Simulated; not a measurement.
A set of 12 reactions (ligand exchange), with CCSD(T)/CBS values in kJ/mol:

```tsv
reaction	ΔE
`[Cl][AlH][GeH3]` + `O[SiH3]` → `[SiH3][O][GeH3]` + `[AlH2][Cl]`	-4.1
`C[O][W](=[NH])(=[NH])[Cl]` + HCl → `[NH]=[W](=[NH])([Cl])[Cl]` + CH₃OH	-23.7
`Cl[SiH2]C[SiH2]Cl` + `[NH2][AlH2]` → `[AlH2][NH][SiH2]Cl` + `C[SiH2]Cl`	-62.6
`C[CH2][GeH]` + H₂S → `[SH][GeH]` + `CC`	-129.2
`NBCCN` + `O[SiH3]` → `NBO[SiH3]` + `CCN`	-121.9
`[Cl][AlH][GeH3]` + CH₃NH₂ → `C[NH][AlH][Cl]` + GeH₄	-70.7
`[CH3][SnH]([CH3])[OH]` + H–F → `[CH3][SnH]([OH])[F]` + CH₄	-86.3
`BC#CBO` + HCl → `OBCl` + `BC#C`	-41.8
`O[B](F)[AlH][F]` + `FCS` → `FC[S][AlH][F]` + `OBF`	-164.9
`[CH3][GeH]([NH2])[Cl]` + H₂Se → `[CH3][GeH]([Cl])[SeH]` + NH₃	-46.0
`[OH][In]([SH])[Br]` + NH₃ → `[NH2][In]([OH])[Br]` + H₂S	79.2
`BO[C](=C)[GeH3]` + `C[SiH2]N` → `C[SiH2][NH][GeH3]` + `BOC=C`	-28.1
```

Gas-phase electronic energies from the program, PBE0-D4/def2-TZVP geometries. CCSD(T)/CBS is the MP2 limit (def2-TZVPP, def2-QZVPP) plus CCSD(T) − MP2 in def2-TZVPP, frozen cores. This one scheme is used for every species. DFT in def2-TZVPP. B3LYP here is the variant with VWN-RPA as its local correlation; programs differ in this. Elements past krypton have def2 core potentials. For Br, Ge, In, Se, Sn, W outer-core shells are correlated without core-valence functions, which leaves a few kJ/mol of doubt a bond. Scalar relativity is left out up to krypton. One conformer a species, not always the lowest. Close contacts that the SMILES don't draw, and that count in the energies: Al···F 1.96 Å in `FC[S][AlH][F]`.

Give the mean, mean absolute and largest difference (level minus CCSD(T)/CBS, kJ/mol) for: PBE-D4, r2SCAN-D4, B2PLYP, PBE, r2SCAN, B3LYP, HF/def2-TZVPP, MP2/def2-TZVPP, SCS-MP2/def2-TZVPP, CCSD/def2-TZVPP, CCSD(T)/def2-TZVPP, HF/def2-QZVPP, HF/CBS(def2), MP2/CBS(def2). (Estimate.)

Computed: 
```json
{"level": "PBE-D4", "mean": "4.5", "mean absolute": "8.7", "largest": "22.0"}
{"level": "r2SCAN-D4", "mean": "-1.3", "mean absolute": "4.7", "largest": "-16.4"}
{"level": "B2PLYP", "mean": "-3.0", "mean absolute": "5.0", "largest": "-13.7"}
{"level": "PBE", "mean": "4.0", "mean absolute": "8.9", "largest": "24.7"}
{"level": "r2SCAN", "mean": "-1.6", "mean absolute": "4.7", "largest": "-17.6"}
{"level": "B3LYP", "mean": "-1.8", "mean absolute": "6.9", "largest": "-20.5"}
{"level": "HF/def2-TZVPP", "mean": "-8.1", "mean absolute": "11.0", "largest": "-25.5"}
{"level": "MP2/def2-TZVPP", "mean": "-2.9", "mean absolute": "4.2", "largest": "-8.9"}
{"level": "SCS-MP2/def2-TZVPP", "mean": "-3.9", "mean absolute": "4.6", "largest": "-15.4"}
{"level": "CCSD/def2-TZVPP", "mean": "0.0", "mean absolute": "3.2", "largest": "-5.9"}
{"level": "CCSD(T)/def2-TZVPP", "mean": "0.4", "mean absolute": "2.3", "largest": "5.2"}
{"level": "HF/def2-QZVPP", "mean": "-8.9", "mean absolute": "11.6", "largest": "-27.7"}
{"level": "HF/CBS(def2)", "mean": "-9.0", "mean absolute": "11.6", "largest": "-28.0"}
{"level": "MP2/CBS(def2)", "mean": "-3.2", "mean absolute": "4.5", "largest": "-13.2"}
```

The largest T1 diagnostic in the set is 0.019, for `C[O][W](=[NH])(=[NH])[Cl]` (customary mark 0.02).

CCSD(T)/CBS is a level of theory with its own doubt, and the functionals carry their triple-zeta basis error, so these figures describe this set and don't rank the functionals.

Wall times of runs on species here (2 to 14 atoms): PBE-D4/def2-TZVPP single point (43 runs), 0.2 to 12 s each on 2 to 4 threads, plus one NVIDIA H100 GPU for one of the runs; PBE0-D4/def2-TZVPP single point (43 runs), 0.15 to 13 s each on 2 to 4 threads, plus one NVIDIA H100 GPU for one of the runs; CCSD(T)/def2-TZVPP single point (43 runs), 0.25 s to 4.9 min each on 2 to 4 threads, plus one NVIDIA H100 GPU for 5 of the runs; PBE0-D4/def2-TZVP relaxation (43 runs), 0.6 s to 1.7 min each on 2 to 4 threads, plus one NVIDIA H100 GPU for 4 of the runs; MP2/def2-QZVPP single point (28 runs), 4.3 s to 19 min each on 2 to 4 threads, plus one NVIDIA H100 GPU for 3 of the runs; PBE0-D4/def2-TZVP vibrational analysis (38 runs), 1.2 s to 4.2 min each on 2 to 4 threads, plus one NVIDIA H100 GPU for 2 of the runs. They ran on various AMD EPYC, Arm Neoverse and Intel Xeon processors (where recorded). Some hosts and some GPUs were shared with other jobs. The program was a development build.
